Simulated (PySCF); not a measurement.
Quadrupole couplings in trans-PtH(PF3)2(CN), CHF$_{6}$NP$_{2}$Pt

Geometry:
| atom | x (Å) | y (Å) | z (Å) |
| --- | --- | --- | --- |
| Pt1 | 0.239 | -0.038 | 0.022 |
| H2 | 1.839 | -0.255 | 0.017 |
| P3 | 0.639 | 2.146 | 0.190 |
| F4 | 2.108 | 2.667 | 0.018 |
| F5 | 0.268 | 2.838 | 1.544 |
| F6 | -0.086 | 3.090 | -0.827 |
| C7 | -1.789 | 0.226 | 0.040 |
| N8 | -2.943 | 0.375 | 0.059 |
| P9 | 0.023 | -2.241 | -0.194 |
| F10 | -0.806 | -2.998 | 0.897 |
| F11 | 1.305 | -3.144 | -0.219 |
| F12 | -0.681 | -2.748 | -1.497 |

Calculated values (PySCF 2.14 with density-fitted X2C routines): field gradients with picture change, PBE0/pcSseg-1 (x2c-TZVPall-2c with s functions decontracted on Pt, pcSseg-1 with s functions decontracted on P), two-component X2C with spin–orbit coupling (screened-nuclear two-electron part), no solvent, finite nuclei, PBE0-D3(BJ)/def2-SVP geometry.

Quadrupole moments (barn): 14N 0.02044.

(1) Give Vzz, the asymmetry η and eQq/h.

(2) What do the heavy atoms' gradients become without picture change?

Answers

(1) 
```tsv
nucleus	atoms	Vzz (au)	η	eQq/h (MHz)
14N	N8	-1.012	0.07	-4.86
```

(2) 
```tsv
atoms	with picture change	without
Pt1	-7.150	9.251
```

Vzz in au. Without picture change the untransformed operator acts on decoupled orbitals, whose amplitude near the nucleus is too large.

Time and hardware: the PySCF run behind this (12 atoms in its input) took 20 min (wall time) on one thread of Arm Neoverse V2, with a peak memory of 2.6 GiB. The host was shared, so the time is rough.
